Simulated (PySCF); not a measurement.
## State search for InAt⁺

Unrestricted PBE0; PySCF, scalar-relativistic core potentials, basis sets In cc-pVDZ-PP with ECP28, At cc-pVDZ-PP with ECP60. Outer shells of the fragments: In+ 4d10 5s2; At 5d10 6s2 6p5.

Followed along the bond (rough minima from three points):

```json
{"2Ms+1": "2", "unpaired": "π ↑", "⟨S²⟩ at the start": "0.75", "R at minimum (Å)": "3.42", "Te (eV)": "0.00"}
{"2Ms+1": "2", "unpaired": "σ ↑", "⟨S²⟩ at the start": "0.76", "R at minimum (Å)": "2.84", "Te (eV)": "0.15"}
{"2Ms+1": "4", "unpaired": "σ ↑, π ↑↑", "⟨S²⟩ at the start": "3.76", "R at minimum (Å)": "3.03", "Te (eV)": "3.87"}
```

Solutions found at the starting distance of 2.915 Å, counted from the lowest of them; the search is not exhaustive and high or unbound solutions are not listed, so other states can lie among these:

```tsv
2Ms+1	unpaired	term	E (eV)	⟨S²⟩	⟨Lz²⟩	μ (D)
2	σ ↑	²Σ⁺	0.00	0.76	0.00	-6.31
2	π ↑	²Π	0.16	0.75	1.00	-3.44
4	σ ↑, π ↑↑	mixed	3.73	3.76	2.01	-1.09
4	σ ↑, π ↑↑	mixed	3.85	3.76	2.01	-1.07
2	σ ↑, π ↑↓	mixed	4.00	1.75	2.01	-1.32
4	σ ↑↑, π ↑	⁴Π	5.00	3.75	1.00	-0.87
```

A term symbol is given only where ⟨S²⟩ and ⟨Lz²⟩ are close to those of a pure state; real π, δ and φ orbitals otherwise mix terms. A positive dipole points towards At; it is taken about the centre of mass and depends on that origin.

Compare the gap between the two lowest followed solutions at the starting distance with the gap between their minima.

At PBE0 the second solution (doublet, unpaired electrons σ ↑) lies -0.16 eV from the first (doublet, unpaired electrons π ↑) at 2.915 Å and +0.15 eV at the minima; the two curves relax by different amounts, since their minima lie near 2.84 and 3.42 Å.

These are scalar-relativistic numbers at best; spin–orbit coupling would shift them, the dissociation energy most. Counting both spins, an empty level lies below a filled one in some of these solutions, because spin and occupation are held.

Cost: the PySCF run behind this (2 atoms in its input) took 5.6 s (wall time) on one thread of Intel Xeon 6975P-C (Granite Rapids). The host was shared with other jobs, which can slow a run.
